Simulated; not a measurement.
Input (revPBE/def2-TZVPD):

Input:
```yaml
crystal:
  periodic: [false, false, false]
  atoms:
    - {symbol: F, position_ang: [-0.00000000, -0.00000000, -1.22923556]}
    - {symbol: B, position_ang: [0.00000000, 0.00000000, 0.00000000]}
    - {symbol: F, position_ang: [0.00000000, 0.00000000, 1.22923556]}
basis:
  gaussian:
    orbitals: def2-TZVPD
hamiltonian:
  xc: {name: revPBE}
total_charge: 1
output: {forces: true}
```

End of the output:

```
WARN dft: RAYON_NUM_THREADS=1 ignored (pool sized by the plan → 1); use --threads N
Functional definition: revPBE
integrals: 0.02 GiB planned
559 factors; their error is unknown
mean field: 0.25 GiB planned
mean field evaluation 1: about -6089.9582 eV, gradient 1.0e2 eV
mean field evaluation 2: about -6039.3230 eV, gradient 2.1e2 eV
mean field evaluation 4: about -6102.9517 eV, gradient 3.7e0 eV
mean field evaluation 8: about -6102.9745 eV, gradient 9.4e-3 eV
mean field evaluation 16: about -6102.9728 eV, gradient 2.2e-5 eV
mean field -6102.97281144 eV, -224.2801140770 hartree, gradient 2.2e-5 eV, S^2 0.000000; 0 other end points of the search recorded, 0 dependent functions left out
the calculation of the forces begins
reference -6102.97285214 eV, -224.2801155726 hartree; 11, 11 occupied and 106, 106 virtual orbitals, 559 factors
Total energy: -6102.97285214 eV, -224.2801155726 hartree
Atom 0 at    -0.000000    -0.000000    -1.229236 Å, force    -0.000000     0.000000    -0.952881 eV/Å
Atom 1 at     0.000000     0.000000     0.000000 Å, force     0.000000    -0.000000    -0.000000 eV/Å
Atom 2 at     0.000000     0.000000     1.229236 Å, force    -0.000000     0.000000     0.952881 eV/Å
Dipole moment:    -0.000000     0.000000    -0.000000 e Å
```
